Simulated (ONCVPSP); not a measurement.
# Hardness and transferability of assorted potentials

Generated with ld1.x 7.5 (TM, RRKJ, ultrasoft, PAW), atompaw 4.2 or ONCVPSP 4.0.1. The cutoff is in Ry: for ld1.x and atompaw files where the sum of valence levels is converged to 10 mRy in a Bessel basis, for ONCV files where the hardest occupied wave has 1 mHa per electron of residual kinetic energy. The error is the largest all-electron minus pseudo excitation energy over each file’s own four to seven test configurations (ionisations up to +4, promotions, holes and added fractions of an electron), all of which were solved. The labels leave out finer settings (local radius, basis sizes, second energies), which also bear on the numbers. Spin-polarised tests are not counted. The rows are a selection from randomly drawn settings: files with unsolved tests, undetermined cutoffs or missed reference levels are left out.

A true bound ghost makes a file unfit for plane-wave use even where its test errors are small: the radial tests pick states by their node count and pass the ghost by.

```csv
element,potential,cutoff (Ry),largest error (meV),bound ghosts
Mg,"ONCV, LDA (Perdew-Wang 92), non-relativistic, rc 1.45/1.15/1.50 (spd), local smoothed, core correction yes, reference 2s2 2p6 3s1 3p1, qcut 6.5/12.2/5.7, projectors 3/2/2",115,-0.7,none
Mn,"ONCV, LDA (Perdew-Wang 92), scalar-relativistic, rc 1.55/1.30/1.30 (spd), local smoothed, core correction yes, reference 3s2 3p6 3d5.5 4s1.5, qcut 9.4/12.7/9.5, projectors 3/3/3",87,+3.4,d
Zn,"ONCV, LDA (Perdew-Wang 92), scalar-relativistic, rc 1.80/1.90/1.50 (spd), local smoothed, core correction yes, reference 3d10 4s2, qcut 3.4/5.1/9.5, projectors 2/2/2",77,+121,none
Ge,"ONCV, PBE, fully relativistic, rc 1.60/1.40/1.25 (spd), local smoothed, core correction yes, reference 3d10 4s2, qcut 3.6/5.6/14.4, projectors 2/2/2",153,+54,s
As,"ONCV, PBEsol, scalar-relativistic, rc 1.45/1.85/1.10 (spd), local smoothed, core correction yes, reference 3d10 4s2 4p3, qcut 4.8/3.6/13.1, projectors 1/2/2",153,-19,s
Ru,"ONCV, PW91, scalar-relativistic, rc 2.80/2.75/2.20 (spd), local smoothed, core correction yes, reference 4d7 5s1, qcut 1.8/3.5/7.7, projectors 2/2/2",38,-359,none
Cd,"ONCV, PBE, scalar-relativistic, rc 1.30/1.55/1.80 (spd), local smoothed, core correction no, reference 4s2 4p6 4d10 5s0.5, qcut 12.2/9.3/6.9, projectors 3/2/3",81,+44,none
```

Problem. Fill in the row for Ra: ONCV, PBEsol, non-relativistic, rc 3.00/3.55/3.30 (spd), local smoothed, core correction yes, reference 6s2 6p6 7s2, qcut 5/4.1/2.9, projectors 2/2/2.

Solution. cutoff 14 Ry, largest error +42 meV, bound ghosts: none.

Timing: 8 timed runs behind this needed 3.1 to 6 s of wall time each (median 3.8 s), on one thread (processor not recorded).
